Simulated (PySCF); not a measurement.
Someone meant to run CAMB3LYP/6-31G, TDA run with PySCF on C$_{2}$H$_{5}$O, charge -1, singlet, at a GFN2-xTB geometry (a state made from the parent by changing its charge) (in this run its highest filled SCF level lies above zero, so its values depend strongly on the basis, on diffuse functions most of all).

The PySCF input:
```python
from pyscf import gto, scf, dft, tdscf

mol = gto.M(
    atom='''
C     1.17710410   -0.15828867    0.24383326
C    -0.39054335   -0.30979205    0.14263618
O    -1.01311098    0.62064658   -0.50873183
H     1.61939186   -0.98446965    0.80848970
H     1.60714519   -0.14050102   -0.75743080
H     1.42147378    0.78198549    0.73774563
H    -0.72641779   -0.43399040    1.24753540
H    -0.53606965   -1.37971273   -0.28530191
''',
    basis='6-31g',
    charge=-1,
    verbose=4,
)

mf = dft.RKS(mol)
mf.xc = 'camb3lyp'
mf.kernel()
td = mf.TDA()
td.nstate = 5
td.kernel()
td.analyze()
```

Output, abridged:

```
PySCF version 2.14.0

[INPUT] verbose = 4
[INPUT] num. atoms = 8
[INPUT] num. electrons = 26
[INPUT] charge = -1
[INPUT] spin (= nelec alpha-beta = 2S) = 0
[INPUT] symmetry False subgroup None
[INPUT] Mole.unit = angstrom
[INPUT] Symbol           X                Y                Z      unit          X                Y                Z       unit  Magmom
[...]
nuclear repulsion = 74.345859665504
number of shells = 25
number of NR pGTOs = 86
number of NR cGTOs = 37
basis = 6-31g
ecp = {}

******** <class 'pyscf.dft.rks.RKS'> ********
method = RKS
initial guess = minao
damping factor = 0
level_shift factor = 0
DIIS = <class 'pyscf.scf.diis.CDIIS'>
diis_start_cycle = 1
diis_space = 8
diis_damp = 0
SCF conv_tol = 1e-09
SCF conv_tol_grad = None
SCF max_cycles = 50
direct_scf = True
direct_scf_tol = 1e-13
XC library pyscf.dft.libxc version 7.1.2
    S. Lehtola, C. Steigemann, M. J. T. Oliveira, and M. A. L. Marques,  SoftwareX 7, 1–5 (2018)
XC functionals = camb3lyp
    T. Yanai, D. P. Tew, and N. C. Handy,  Chem. Phys. Lett. 393, 51 (2004)
radial grids:
    Treutler-Ahlrichs [JCP 102, 346 (1995); DOI:10.1063/1.469408] (M4) radial grids

becke partition: Becke, JCP 88, 2547 (1988); DOI:10.1063/1.454033
pruning grids: <function nwchem_prune>
grids dens level: 3
symmetrized grids: False
atomic radii adjust function: <function treutler_atomic_radii_adjust>
small_rho_cutoff = 0
Set gradient conv threshold to 3.16228e-05
Initial guess from minao.
tot grids = 91360
init E= -154.366411653796
[...]
cycle= 1 E= -154.062396555438  delta_E= 0.304  |g|= 0.967  |ddm|=  2.4
[...]
cycle= 2 E= -153.609499511542  delta_E= 0.453  |g|= 1.76  |ddm|= 6.65
[...]
cycle= 3 E= -154.264851669473  delta_E= -0.655  |g|= 0.121  |ddm|= 5.36
[...]
cycle= 4 E= -154.267833553364  delta_E= -0.00298  |g|= 0.0636  |ddm|= 0.221
[...]
cycle= 5 E= -154.268916474041  delta_E= -0.00108  |g|= 0.005  |ddm|= 0.0687
[...]
cycle= 6 E= -154.268931708075  delta_E= -1.52e-05  |g|= 0.00102  |ddm|= 0.0288
[...]
cycle= 7 E= -154.26893265549  delta_E= -9.47e-07  |g|= 0.00051  |ddm|= 0.00808
[...]
cycle= 8 E= -154.268932769323  delta_E= -1.14e-07  |g|= 0.000173  |ddm|= 0.00188
[...]
cycle= 9 E= -154.268932788931  delta_E= -1.96e-08  |g|= 2.05e-05  |ddm|= 0.00126
[...]
cycle= 10 E= -154.268932789397  delta_E= -4.66e-10  |g|= 4.03e-06  |ddm|= 0.000182
[...]
Extra cycle  E= -154.268932789417  delta_E= -2.01e-11  |g|= 2.82e-06  |ddm|= 3.42e-05
converged SCF energy = -154.268932789417
<class 'pyscf.tdscf.rks.TDA'> does not have attributes  nstate

******** <class 'pyscf.tdscf.rks.TDA'> for <class 'pyscf.dft.rks.RKS'> ********
nstates = 3 singlet
deg_eia_thresh = 1.000e-03
wfnsym = None
conv_tol = 1e-05
eigh lindep = 1e-12
eigh level_shift = 0
eigh max_cycle = 100

Excitation energies (eV)
[5.73222033 5.92300908 6.98514263]

** Singlet excitation energies and oscillator strengths **
Excited State   1:      5.73222 eV    216.29 nm  f=0.0204
      13 -> 14       -0.68646
      13 -> 15       -0.12416
Excited State   2:      5.92301 eV    209.33 nm  f=0.0217
      12 -> 14       -0.67041
      12 -> 15       -0.10264
      12 -> 17       -0.13064
      13 -> 18        0.12737
Excited State   3:      6.98514 eV    177.50 nm  f=0.0389
      12 -> 14        0.13098
      12 -> 15       -0.66997
      13 -> 16       -0.16683

** Transition electric dipole moments (AU) **
state          X           Y           Z        Dip. S.      Osc.
  1         0.0401     -0.1992     -0.3229      0.1456      0.0204
  2         0.2658     -0.2229      0.1705      0.1494      0.0217
  3        -0.4165     -0.2164      0.0822      0.2271      0.0389

** Transition velocity dipole moments (imaginary part, AU) **
state          X           Y           Z        Dip. S.      Osc.
  1         0.0041     -0.0206     -0.0333      0.0015      0.0049
  2         0.0331      0.0160     -0.0057      0.0014      0.0042
  3        -0.0716     -0.0346      0.0125      0.0065      0.0168

** Transition magnetic dipole moments (imaginary part, AU) **
state          X           Y           Z
  1        -0.5250      0.1907     -0.1829
  2        -0.0259      0.1285      0.2083
  3        -0.0292      0.1458      0.2363
```

Question: What went wrong, and how is it mended?

Answer: td.nstate is no attribute, so the default of three states ran. The run ends without an error and gives excitation energies of 5.73, 5.92, 6.99 eV, where the correct input gives 5.73, 5.92, 6.99, 6.99, 7.31 eV. Mend: td.nstates.
```diff
 td = mf.TDA()
-td.nstate = 5
+td.nstates = 5
 td.kernel()
```
